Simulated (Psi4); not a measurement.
Intended: HN (SMILES [NH]), triplet, at a GFN2-xTB geometry, CAM-B3LYP/def2-SVP (Psi4).

Here is a job for Psi4.
```
memory 2 GB

molecule mol {
0 3
  N    -0.000000   -0.000000   -0.127957
  H     0.000000    0.000000    0.895702
}

set basis def2-svp
set reference uks
set maxiter 2

energy('cam-b3lyp')
print_variables()
```

The log (banner, timings and long lists left out):

```
     A2         1       1
     B1         4       4
     B2         4       4
   -------------------------
    Total      19      19
   -------------------------

  ==> Iterations <==

                           Total Energy        Delta E     RMS |[F,P]|

   @DF-UKS iter SAD:   -54.55320278353441   -5.45532e+01   0.00000e+00
   @DF-UKS iter   1:   -55.12633198988010   -5.73129e-01   1.69899e-02 DIIS/ADIIS
   @DF-UKS iter   2:   -55.14020741424621   -1.38754e-02   1.08776e-02 DIIS/ADIIS

PsiException: Could not converge SCF iterations in 2 iterations.

  Failed to converge.

Traceback (most recent call last):
  File "psi4", line 375, in <module>
  File "<string>", line 24, in <module>
  File "site-packages/psi4/driver/driver.py", line 533, in energy
  File "site-packages/psi4/driver/procrouting/proc.py", line 2760, in run_scf
  File "site-packages/psi4/driver/procrouting/proc.py", line 2047, in scf_helper
  File "site-packages/psi4/driver/procrouting/scf_proc/scf_iterator.py", line 93, in scf_compute_energy
  File "site-packages/psi4/driver/procrouting/scf_proc/scf_iterator.py", line 86, in scf_compute_energy
  File "site-packages/psi4/driver/procrouting/scf_proc/scf_iterator.py", line 609, in scf_iterate

psi4.driver.p4util.exceptions.SCFConvergenceError: Could not converge SCF iterations in 2 iterations.

Printing out the relevant lines from the Psithon --> Python processed input file:
    ""","mol")
    core.IO.set_default_namespace("mol")
    core.set_global_option("BASIS", "def2-svp")
    core.set_global_option("REFERENCE", "uks")
    core.set_global_option("MAXITER", 2)
--> energy('cam-b3lyp')
    print_variables()

!-----------------------------------------------------!
!                                                     !
!  Could not converge SCF iterations in 2 iterations. !
!                                                     !
!-----------------------------------------------------!
```

Question: Find the mistake and give the fix.

Answer: maxiter is too small. The run doesn't converge: `Could not converge SCF iterations in 2 iterations.`. Mend: leave the default.
```diff
 set reference uks
-set maxiter 2
```
The mended run converges to -55.14800 Eh.
